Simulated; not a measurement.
Reactions of BFH4OSi, SMILES `OB(F)[SiH3]`.

Calculated with an electronic-structure code (gas phase, PBE0-D4/def2-TZVP geometries, no zero-point term in ΔE). CCSD(T)/CBS adds triple-zeta CCSD(T) − MP2 to the extrapolated MP2 energy (def2 sets, frozen cores). This one scheme is used for every species, atoms too. DFT in def2-TZVPP. No spin–orbit coupling; open shells (•) take unrestricted orbitals. Spin–orbit coupling would lower the free atoms: a little for B, F, O, Si. Elements past krypton have def2 core potentials. For As, In outer-core shells are correlated without core-valence functions, so the limit isn't a true one: a few kJ/mol of doubt a bond, and 10 to 20 or more in all where bonds break to atoms. Scalar relativity is left out up to krypton. One conformer a species, not always the lowest.

| reaction | CCSD(T)/CBS(def2) (kcal/mol) |
| --- | --- |
| `OB(F)[SiH3]` + H–F → `FB(F)[SiH3]` + H₂O | ? |
| `OB(F)[SiH3]` + `C[O][In]([F])[Cl]` → `[F][In]([Cl])[O][SiH3]` + `CB(O)F` | -57.4 |
| `OB(F)[SiH3]` + `CC1=[C]([AlH2])N1` → `F[B]([AlH2])[SiH3]` + `CC1=C(O)N1` | ? |
| `OB(F)[SiH3]` → B• + F• + 4 H• + O• + Si• | ? |
| `OB(F)[SiH3]` + `[SiH3]C[AsH2]` → `[SiH3]C[AsH][SiH3]` + `OBF` | -12.9 |
| `OB(F)[SiH3]` + H₂ → `OB[SiH3]` + H–F | 30.5 |
| `OB(F)[SiH3]` + `C[Si](O)([SiH3])S` → `O[Si]([SiH3])([SiH3])S` + `CB(O)F` | -6.8 |
| `OB(F)[SiH3]` + `O=C[SiH2]O[SiH3]` → `O=CB(O)[SiH3]` + `F[SiH2]O[SiH3]` | -6.3 |
| `OB(F)[SiH3]` + `OCF` → `OB([SiH3])OCF` + H–F | 5.5 |
| `OB(F)[SiH3]` + `OCS[SiH3]` → `OB(O)[SiH3]` + `FCS[SiH3]` | 6.2 |

Question: Fill in the missing values. (Estimate.)

Answer: The calculation gave: `OB(F)[SiH3]` + H–F → `FB(F)[SiH3]` + H₂O: -2.6 kcal/mol; `OB(F)[SiH3]` + `CC1=[C]([AlH2])N1` → `F[B]([AlH2])[SiH3]` + `CC1=C(O)N1`: +77.2 kcal/mol; `OB(F)[SiH3]` → B• + F• + 4 H• + O• + Si•: +703.2 kcal/mol.

Largest T1 diagnostic: 0.016, for `O=CB(O)[SiH3]`.

Wall-clock times of runs on species here (2 to 13 atoms): PBE0-D4/def2-TZVPP single point (25 runs), 0.05 to 6 s each; PBE0-D4/def2-TZVP relaxation (25 runs), 0.15 s to 1.9 min each; CCSD(T)/def2-TZVPP single point (25 runs), 0.1 s to 6.6 min each; PBE0-D4/def2-TZVP vibrational analysis (19 runs), 0.15 s to 3.5 min each. They ran on 2 to 4 threads of various AMD EPYC, Arm Neoverse and Intel Xeon processors (where recorded). Some hosts were shared, so the times are rough. The program was a development build.
